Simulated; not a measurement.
Isolated molecules relaxed with PBE0-D4/def2-TZVP; ΔE leaves out vibrations. CCSD(T)/CBS is the MP2 limit (def2-TZVPP, def2-QZVPP) plus CCSD(T) − MP2 in def2-TZVPP, frozen cores. This one scheme is used for every species. DFT in def2-TZVPP. HSE06 is defined as in plane-wave codes. For Ga outer-core shells are correlated without core-valence functions, which leaves a few kJ/mol of doubt a bond. Scalar relativity is left out up to krypton. Each species was taken in one conformer, which may not be the lowest. Close contacts that the SMILES don't draw, and that count in the energies: Ga···N 2.12 Å in `N[CH](N)[GaH][Cl]`.

Reaction (ligand exchange at a Ga–C bond): `N[CH](N)[GaH][Cl]` + `N=C=O` → `O=C=[N][GaH][Cl]` + `NCN`

| level | ΔE (kcal/mol) |
| --- | --- |
| HSE06-D4 | -21.8 |
| CCSD/def2-SVP | -25.5 |

Problem. What does CCSD(T)/CBS give? (An estimate is asked.)

Solution. The program gave: -22.4 kcal/mol. The listed levels differ from it by 0.6, -3.1 kcal/mol.

Largest T1 diagnostic among the species: 0.018.

From PBE to PBE0 (25 % exact exchange), in def2-TZVPP and without D4, ΔE moves by −1.9 kcal/mol. At CCSD(T), def2-SVP lies −2.1 kcal/mol from the extrapolated value and def2-TZVPP −0.8 kcal/mol. Leaving LDA and LC-ωPBE aside and taking each functional with its dispersion term where it has one, the values, not all of them listed here, spread over 6.2 kcal/mol, from BHLYP-D4 to PBE-D4. LDA lies +4.5 kcal/mol from PBE without D4.

CCSD(T)/CBS has its own doubt, a few kJ/mol and more with outer-core shells, so smaller differences from it don't rank the levels.

Wall times of runs on species here (4 to 11 atoms): PBE-D4/def2-TZVPP single point (4 runs), 1.2 to 3.5 s each on 2 to 4 threads; BHLYP-D4/def2-TZVPP single point (4 runs), 1.2 to 5.5 s each on 2 to 4 threads; CCSD(T)/def2-QZVPP single point, 28 s on 2 threads; PBE0-D4/def2-TZVP vibrational analysis (4 runs), 16 s to 3.6 min each on 2 to 4 threads. The processor was Arm Neoverse V1 (where recorded). Some hosts were shared, and the program was a development build.
